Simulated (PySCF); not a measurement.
C2H5 (SMILES [CH2]C), doublet, geometry from GFN2-xTB. Base run: PySCF with DF-HF/d-aug-cc-pVDZ.

The PySCF input:
```python
from pyscf import gto, scf
import numpy

mol = gto.Mole()
mol.atom = '''
    C    -0.026147   -0.685649   -0.014718
    C     0.009148    0.784300    0.016539
    H     0.988175   -1.110004   -0.015687
    H    -0.530880   -1.086909    0.864356
    H    -0.521552   -1.050091   -0.914004
    H     0.109216    1.306098    0.947834
    H     0.057037    1.348999   -0.893424
'''
mol.basis = 'd-aug-cc-pvdz'
mol.charge = 0
mol.spin = 1
mol.verbose = 4
mol.build()
print('smallest overlap eigenvalue', numpy.linalg.eigvalsh(mol.intor('int1e_ovlp'))[0])

mf = scf.UHF(mol)
mf = mf.density_fit(auxbasis='def2-universal-jkfit')
mf.kernel()
mf.analyze()
```

The base run was repeated with changes; each row names its change, and settings that it needs were set with it.

```csv
change,ΔE vs base (mEh),basis functions,orbitals kept,dipole (D),SCF cycles,outcome
base,0.000,129,129,0.20,12,converged
remove_linear_dep_ threshold = 1e-5,0.042,129,127,0.20,12,converged
remove_linear_dep_ threshold = 1e-6,0.000,129,129,0.20,12,converged
remove_linear_dep_ threshold = 1e-3,-,129,-,-,50,not converged
cart = on,-0.149,135,134,0.20,12,converged
remove_linear_dep_ threshold = 1e-8,0.000,129,129,0.20,12,converged
remove_linear_dep_ threshold = 1e-4,-,129,-,-,50,not converged
remove_linear_dep_ threshold = 1e-2,-,129,-,-,50,not converged
```

Open shells are given as the SCF converged; they aren't shown to be the lowest states, and a large step between rows can be another state.
